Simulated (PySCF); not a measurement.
Where the electron goes

Compound: C2H6GeS2.
Atom-mapped SMILES: `[CH2:1]1[CH2:2][S:3][GeH2:4][S:5]1` (hydrogens: H6, H7 on C1; H8, H9 on C2; H10, H11 on Ge4)

Cartesian coordinates in Å at the PBE0-D3(BJ)/def2-SVP level; atoms count from 1:
```
atom  x, y, z in Å
C1    -0.8462   -0.9648   -0.1334
C2    -1.1610    0.4139    0.4115
S3     0.2798    1.1914    1.2285
Ge4    1.7800    0.4912   -0.2621
S5     0.4862   -0.9314   -1.3867
H6    -0.5805   -1.6555    0.6813
H7    -1.7251   -1.3727   -0.6576
H8    -1.9319    0.3419    1.1952
H9    -1.5397    1.0713   -0.3856
H10    2.9612   -0.1616    0.4784
H11    2.2881    1.5816   -1.2215
```

Method used: TDDFT PBE0/def2-SVPD, vertical, gas phase, core orbitals frozen in the response (PySCF). The PBE0/def2-SVPD calculation is non-relativistic and has no spin–orbit coupling, an omission that weighs most on germanium.

Frontier orbitals with the atoms that hold most of them (Löwdin shares over 4%, at most four atoms; ? is withheld):

```
orbital  ε (eV)                             atoms
 LUMO+2    0.16  Ge4 31%, H11 14%, H10 14%, S5 9%
 LUMO+1   -0.25  Ge4 37%, S3 18%, S5 17%, H11 10%
   LUMO   -0.53                                 ?
   HOMO   -7.02            S3 71%, C2 10%, Ge4 8%
 HOMO-1   -7.04            S5 71%, C1 10%, Ge4 8%
 HOMO-2   -8.56           S3 39%, S5 38%, Ge4 14%
 HOMO-3   -9.22   S5 22%, S3 21%, Ge4 19%, C1 10%
```

(1) Which atoms hold the LUMO, and with what shares?

(2) How does S1 compare with the orbital gap of 6.49 eV?

Answers

(1) S5 (bonded to C and Ge) 31%; S3 (bonded to C and Ge) 30%; Ge4 (bonded to 2 S and 2 H) 18%; C2 (bonded to C, S and 2 H) 6%. By element: sulfur 61%, germanium 18%, carbon 6% or more.

(2) S1 is at 5.07 eV (f = 0.0015), 1.43 eV below the gap, made of HOMO→LUMO (72%), HOMO-1→LUMO (24%). Without the coupling terms of the response equations the lowest excitation would equal the gap.

Next come S2 at 5.09 eV (f 0.0079), HOMO-1→LUMO (72%), HOMO→LUMO (24%); S3 at 5.50 eV (f 0.0034), HOMO→LUMO+1 (71%), HOMO-1→LUMO+1 (26%); S4 at 5.56 eV (f 0.011), HOMO-1→LUMO+1 (71%), HOMO→LUMO+1 (26%); S5 at 6.10 eV (f 0.0016), HOMO→LUMO+2 (77%), HOMO-1→LUMO+2 (22%).

One conformer stands for the species.

The TDDFT PBE0/def2-SVPD run behind this (11 atoms in its input) needed 1.9 min of wall time on one thread (processor not recorded).
